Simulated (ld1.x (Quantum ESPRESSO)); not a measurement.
Values are calculated unless marked as measured or tabulated.
**Hardness and transferability of assorted potentials**

Generated with ld1.x 7.5 (TM, RRKJ, ultrasoft, PAW), atompaw 4.2 or ONCVPSP 4.0.1. The cutoff is in Ry: for ld1.x and atompaw files where the sum of valence levels is converged to 10 mRy in a Bessel basis, for ONCV files where the hardest occupied wave has 1 mHa per electron of residual kinetic energy. The error is the largest all-electron minus pseudo excitation energy over each file’s own test configurations (ionisations up to +4, promotions, holes and added fractions of an electron), all of which were solved. The labels leave out finer settings (local radius, basis sizes, second energies), which also bear on the numbers. Spin-polarised tests are not counted. The rows are a selection from randomly drawn settings: files with unsolved tests, undetermined cutoffs or missed reference levels are left out.

A true bound ghost makes a file unfit for plane-wave use even where its test errors are small: the radial tests pick states by their node count and pass the ghost by.

| element | potential | cutoff (Ry) | largest error (meV) | bound ghosts |
| --- | --- | --- | --- | --- |
| Be | RRKJ, PBEsol, fully relativistic, rc 2.25/4.20/4.40 (spd), local s, core correction yes, reference 2s1 2p1 | 8 | +98 | none |
| Ti | RRKJ, LDA (PZ), scalar-relativistic, rc 2.65/3.50/2.30 (spd), local p, core correction yes, reference 3d2 4s1.75 4p0.25 | 30 | +330 | none |
| Ni | TM semilocal, LDA (PZ), scalar-relativistic, rc 2.20/2.40/1.25 (spd), local p, core correction no, reference 3d8 4s1 4p0 | 160 | -260 | none |
| Ga | TM semilocal, Wu–Cohen, scalar-relativistic, rc 1.60/2.30/1.10 (spd), local s, core correction yes, reference 3d10 4s1.75 4p1.25 | 230 | -167 | none |
| Pd | PAW, LDA (PZ), scalar-relativistic, rc 2.70/2.75/1.75/2.55 (spdf), local smoothed, core correction yes, reference 4d10 5s0 5p0 | 35 | -540 | s, p |
| Bi | TM semilocal, PBE, scalar-relativistic, rc 2.05/1.75 (sp), local s, core correction yes, reference 6s1 6p4 | 40 | -642 | none |
| Po | ultrasoft, PBE, fully relativistic, rc 1.95/2.05/2.05 (spd), local smoothed, core correction no, reference 5d10 6s2 6p4 | 30 | +30 | none |

(1) Fill in the row for Zr: TM semilocal, LDA (PZ), scalar-relativistic, rc 3.10/2.05/2.15 (spd), local s, core correction yes, reference 4p6 4d2 5s2 5p0.

Answers

(1) cutoff 30 Ry, largest error +156 meV, bound ghosts: none.

Cost: 8 timed runs behind this needed 1.1 to 5.6 s of wall time each (median 2.7 s), on one thread (processor not recorded).
